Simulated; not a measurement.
A set of 12 reactions (ligand exchange), with CCSD(T)/CBS values in kJ/mol:

| reaction | ΔE |
| --- | --- |
| `CC(=N)SBO` + H₂S → `OBS` + `CC(=N)S` | -5.1 |
| `C#C[CH](O)[GeH3]` + `C[NH][InH2]` → `C[N]([GeH3])[InH2]` + `C#CCO` | -35.0 |
| `B[As](C)[SiH3]` + `[SiH3]N[SiH3]` → `BN([SiH3])[SiH3]` + `C[AsH][SiH3]` | -82.1 |
| `O[SiH](Cl)Cl` + HBr → `O[SiH](Cl)Br` + HCl | 4.3 |
| `CBCl` + `NBN` → `CBNBN` + HCl | -25.1 |
| `[OH][AlH][SiH2][SeH]` + H₂Se → `[SeH][SeH]` + `[OH][AlH][SiH3]` | 66.7 |
| `N[CH2][GaH][OH]` + HBr → `[OH][GaH][Br]` + CH₃NH₂ | -165.2 |
| `[GeH3][GeH2][GeH2][GeH2][GeH2][GeH3]` + `[CH3][AlH][SH]` → `[CH3][AlH][S][GeH3]` + `[GeH3][GeH2][GeH2][GeH2][GeH3]` | -7.0 |
| `[CH3][InH][Br]` + HBr → `[Br][InH][Br]` + CH₄ | -153.5 |
| `[F][Al]([Br])[Br]` + CH₃OH → `C[O][Al]([F])[Br]` + HBr | 23.8 |
| `C[SiH2]C#N` + `C=C(O)F` → `C=C(F)O[SiH2]C` + `C#N` | -49.0 |
| `N#CB(Cl)Cl` + HBr → `ClB(Cl)Br` + `C#N` | -36.2 |

Gas-phase electronic energies from the program, PBE0-D4/def2-TZVP geometries. CCSD(T)/CBS adds triple-zeta CCSD(T) − MP2 to the extrapolated MP2 energy (def2 sets, frozen cores). This one scheme is used for every species. DFT in def2-TZVPP. B3LYP here is the variant with VWN-RPA as its local correlation; programs differ in this. def2 core potentials past Kr. For As, Br, Ga, Ge, In, Se outer-core shells are correlated without core-valence functions, which leaves a few kJ/mol of doubt a bond. Scalar relativity is left out up to krypton. One conformer a species, not always the lowest. Close contacts that the SMILES don't draw, and that count in the energies: H···B 1.36 Å in `B[As](C)[SiH3]`.

Question: Give the mean, mean absolute and largest difference (level minus CCSD(T)/CBS, kJ/mol) for: B3LYP-D4, ωB97M-V, r2SCAN, PBE0, HF/def2-TZVPP, MP2/def2-TZVPP, SCS-MP2/def2-TZVPP, CCSD/def2-TZVPP, CCSD(T)/def2-TZVPP, MP2/def2-QZVPP, SCS-MP2/def2-QZVPP, HF/CBS(def2), MP2/CBS(def2), CCSD/CBS(def2). (An estimate is asked.)

Answer: The calculation gave: 
```json
{"level": "B3LYP-D4", "mean": "-1.3", "mean absolute": "5.0", "largest": "-13.8"}
{"level": "ωB97M-V", "mean": "0.2", "mean absolute": "2.7", "largest": "6.1"}
{"level": "r2SCAN", "mean": "1.9", "mean absolute": "5.3", "largest": "13.7"}
{"level": "PBE0", "mean": "3.2", "mean absolute": "6.3", "largest": "15.3"}
{"level": "HF/def2-TZVPP", "mean": "-12.4", "mean absolute": "15.7", "largest": "-68.2"}
{"level": "MP2/def2-TZVPP", "mean": "0.4", "mean absolute": "2.5", "largest": "6.1"}
{"level": "SCS-MP2/def2-TZVPP", "mean": "-2.2", "mean absolute": "4.0", "largest": "-10.9"}
{"level": "CCSD/def2-TZVPP", "mean": "-1.5", "mean absolute": "3.7", "largest": "-14.3"}
{"level": "CCSD(T)/def2-TZVPP", "mean": "-0.1", "mean absolute": "2.6", "largest": "6.2"}
{"level": "MP2/def2-QZVPP", "mean": "0.3", "mean absolute": "2.4", "largest": "8.7"}
{"level": "SCS-MP2/def2-QZVPP", "mean": "-2.3", "mean absolute": "3.1", "largest": "-8.9"}
{"level": "HF/CBS(def2)", "mean": "-12.9", "mean absolute": "16.2", "largest": "-69.4"}
{"level": "MP2/CBS(def2)", "mean": "0.5", "mean absolute": "3.3", "largest": "11.3"}
{"level": "CCSD/CBS(def2)", "mean": "-1.4", "mean absolute": "1.6", "largest": "-9.0"}
```

The largest T1 diagnostic in the set is 0.016, for `C[NH][InH2]` (customary mark 0.02).

CCSD(T)/CBS is a level of theory with its own doubt, and the functionals carry their triple-zeta basis error, so these figures describe this set and don't rank the functionals.

Wall-clock times of runs on species here (2 to 20 atoms): PBE0-D4/def2-TZVPP single point (42 runs), 0.2 to 8.5 s each on 2 to 11 threads, plus one NVIDIA H100 GPU for 4 of the runs; B97M-V/def2-TZVPP single point (37 runs), 0.55 to 16 s each on 2 to 11 threads, plus one NVIDIA H100 GPU for 3 of the runs; CCSD(T)/def2-QZVPP single point (13 runs), 0.95 s to 1.9 min each on 2 threads, plus one NVIDIA H100 GPU for 6 of the runs; MP2/def2-QZVPP single point (29 runs), 4.2 to 35 s each on 2 to 11 threads, plus one NVIDIA H100 GPU for 4 of the runs; PBE0-D4/def2-TZVP relaxation (42 runs), 0.6 s to 2.1 min each on 2 to 11 threads, plus one NVIDIA H100 GPU for 4 of the runs; PBE0-D4/def2-TZVP vibrational analysis (34 runs), 1.5 s to 3.5 min each on 2 to 4 threads, plus one NVIDIA H100 GPU for one of the runs. They ran on various AMD EPYC, Arm Neoverse and Intel Xeon processors (where recorded). Some hosts and some GPUs were shared, and the program was a development build.
